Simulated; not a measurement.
C₅H₁₄NNbO₃⁻, that is Nb(NEt)(OMe)3 with one electron more. Total charge -1; doublet. Geometry r2SCAN-D4/def2-SVP, that of the neutral singlet; atoms count from 1.

```csv
atom,x (Å),y (Å),z (Å)
Nb1,1.0626,-0.0827,-0.0612
N2,-0.6293,0.4198,-0.1910
C3,-2.0074,0.7798,-0.2694
C4,-2.9137,-0.1931,0.4823
H5,-2.1512,1.8009,0.1367
H6,-2.3217,0.8300,-1.3314
H7,-3.9707,0.1075,0.4011
H8,-2.8093,-1.2103,0.0735
H9,-2.6440,-0.2284,1.5496
O10,1.3835,-0.6143,1.7407
C11,0.8025,-0.7838,2.9999
H12,0.6963,-1.8585,3.2346
H13,-0.1988,-0.3172,3.0523
H14,1.4388,-0.3270,3.7786
O15,2.1556,1.4015,-0.5469
C16,2.1285,2.7303,-0.9781
H17,1.0927,3.1025,-1.0858
H18,2.6348,2.8268,-1.9553
H19,2.6568,3.3785,-0.2561
O20,1.3258,-1.5457,-1.2548
C21,0.6950,-2.3768,-2.1836
H22,-0.3752,-2.1218,-2.2980
H23,0.7676,-3.4324,-1.8656
H24,1.1805,-2.2857,-3.1720
```

In the def2 sets Nb takes a core potential; there is no spin–orbit coupling. Single mean-field runs in def2-TZVP are fitted with def2-universal-jkfit. The highest occupied level of the charge -1 doublet lies above zero (up to 2.38 eV). By energy differences it is unbound by 1.21 eV (vertical, against the charge 0 singlet, at PBE0-D4/def2-TZVP) and held by the finite basis.

Question: Estimate the Mulliken populations from the PBE0/def2-TZVP orbitals of the program.

Answer: 
```csv
atom,charge (e),spin (α − β),d electrons
Nb1,0.74,1.00,2.80
N2,-0.58,0.03,–
C3,0.20,-0.27,–
C4,-0.22,-0.10,–
H5,-0.01,0.10,–
H6,-0.01,0.11,–
H7,0.04,0.03,–
H8,0.06,0.05,–
H9,0.06,0.05,–
O10,-0.60,0.01,–
C11,-0.02,-0.13,–
H12,0.06,0.04,–
H13,0.06,0.07,–
H14,0.07,0.02,–
O15,-0.61,0.02,–
C16,0.03,-0.19,–
H17,0.05,0.08,–
H18,0.06,0.04,–
H19,0.05,0.04,–
O20,-0.60,0.01,–
C21,0.00,-0.15,–
H22,0.04,0.09,–
H23,0.06,0.03,–
H24,0.06,0.03,–
```
Mulliken values depend strongly on the basis.

Question: Where does the spin sit?

Answer: Summed by element: Nb 1.00, N 0.03, C -0.84, H 0.77, O 0.03, of 1 unpaired in all. Largest on single atoms: Nb1 1.00, C3 -0.27, C16 -0.19.

Question: And the Mayer bond orders between heavy atoms (over 0.3)?

Answer: Nb1–N2 2.17 (1.77 Å); Nb1–O10 0.85 (1.91 Å); Nb1–O15 0.88 (1.91 Å); Nb1–O20 0.86 (1.91 Å); N2–C3 0.95 (1.43 Å); C3–C4 1.07 (1.53 Å); O10–C11 1.02 (1.40 Å); O15–C16 1.01 (1.40 Å); O20–C21 1.02 (1.40 Å).
